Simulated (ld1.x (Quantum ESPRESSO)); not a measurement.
**U (Z = 92): ultrasoft pseudisation with PBEsol, scalar-relativistic reference atom.**

- Element: U
- Generator: ld1.x (Quantum ESPRESSO) 7.5
- Type: ultrasoft
- Functional: PBEsol
- Relativity: scalar-relativistic
- Frozen core: [Xe] 4f14 5d10
- Valence charge: 14
- Reference configuration: 5f3 6s2 6p6 6d1 7s1.5 7p0.5
- Partial waves: 6s (bound): rcut 1.85, rcutus 2.25 bohr; 7s (bound): rcut 1.85, rcutus 2.25 bohr; 6p (bound): rcut 2.35, rcutus 2.65 bohr; 7p (bound): rcut 2.35, rcutus 2.65 bohr; 6d (bound): rcut 3.40, rcutus 4.15 bohr; 6d channel at 4.95 Ry: rcut 3.40, rcutus 4.15 bohr; 5f (bound): rcut 1.70, rcutus 1.90 bohr; 5f channel at 0.05 Ry: rcut 1.70, rcutus 1.90 bohr
- Local potential: all-electron potential smoothed inside 4.00 bohr (lloc = -1)
- Core correction: none
- Augmentation charge: built from norm-conserving waves at rcut, not smoothed further

Task: Is the overlap operator S = 1 + Σ q|β⟩⟨β| positive definite (Bessel basis up to 400 Ry)?

Result: No: its lowest eigenvalue is -0.032, in the d channel, so the generalised eigenproblem breaks down once the basis is large enough.

Its largest configuration-test error is +536 meV (5f3 6s2 6p6 6d1 7s1 7p0). Test run stopped at test 3 of 7 (negative rho).

An occupied level of the Bessel-basis test differs from the generator's by 0.21 Ry, so cutoffs and ghosts were not judged. Its overlap operator is not positive definite in a basis up to 400 Ry (lowest eigenvalue d -0.03), so the file is unfit for use: the generalised eigenproblem breaks down once the basis is large enough, and its test numbers describe a broken file. The potential misses its own reference levels by up to 1.2 eV, so it is not fit for use.

Time and hardware: the calculation behind this took 2.3 s (wall time) on one thread (processor not recorded).
